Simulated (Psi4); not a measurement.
C2H6AuClS, charge -1, doublet, at the geometry of the source list (the multiplicity is a formal guess) (core potentials on Au) (a gas-phase anion, which may not be bound at this level); PBE/def2-SV(P) (Psi4).

This input is right and runs as meant.

Psi4 was given this input:
```
memory 2 GB

molecule {
-1 2
Au
Cl 1 2.245645
C  1 3.287941 2 145.966087
S  3 1.822066 1 44.295828 2 -177.053549
C  4 1.822158 3 99.111647 1 105.744740
H  3 1.085012 4 110.048040 5 55.715997
H  3 1.086147 6 110.980800 4 120.107657
H  3 1.084887 6 110.125358 7 122.102933
H  5 1.084911 4 110.048918 3 -55.716100
H  5 1.084879 9 110.130402 4 117.795133
H  5 1.086168 10 110.032557 9 -122.659875
}

set basis def2-sv(p)
set reference uks

energy('pbe')
print_variables()
```

It converges to -1073.19178 Eh.

Edit:
```diff
 H  3 1.085012 4 110.048040 5 55.715997
-H  3 1.086147 6 110.980800 4 120.107657
+H  3 110.980800 6 1.086147 4 120.107657
 H  3 1.084887 6 110.125358 7 122.102933
```

Problem. Predict the outcome of the edited job.

Solution. Distance and angle are swapped in row 7. The run ends without an error, but with the wrong result: -1073.12508 Eh against -1073.19178 Eh for the correct input (41.86 kcal/mol). Signs: nuclear repulsion 357.72 Eh in place of 369.76 Eh.

Edit:
```diff
 H  3 1.085012 4 110.048040 5 55.715997
-H  3 1.086147 6 110.980800 4 120.107657
+H  3 1.086147 6 1.936980 4 120.107657
 H  3 1.084887 6 110.125358 7 122.102933
```

Problem. Predict the outcome of the edited job.

Solution. The angle in row 7 of the Z-matrix is in radians. The program stops before any SCF cycle: `qcelemental.exceptions.ValidationError: Following atoms are too close: [(5, np.int64(6), np.float64(0.03671563200867795))]`.

Edit:
```diff
-memory 2 GB
+memory 20 MB
```

Problem. What does the program do after this edit?

Solution. The memory is far too small. The program stops before any SCF cycle: `psi4.driver.p4util.exceptions.ValidationError: set_memory(): Requested 19.1 MiB (20.0 MB); minimum 250 MiB (263 MB). Please, sir, I want some more.`.

Edit:
```diff
 molecule {
--1 2
+2 -1
 Au
```

Problem. Predict the outcome of the edited job.

Solution. Charge and multiplicity are swapped. The program stops before any SCF cycle: `qcelemental.exceptions.MoleculeFormatError: Unprocessable Molecule remnants under [psi4, xyz, xyz+, psi4+]:`.
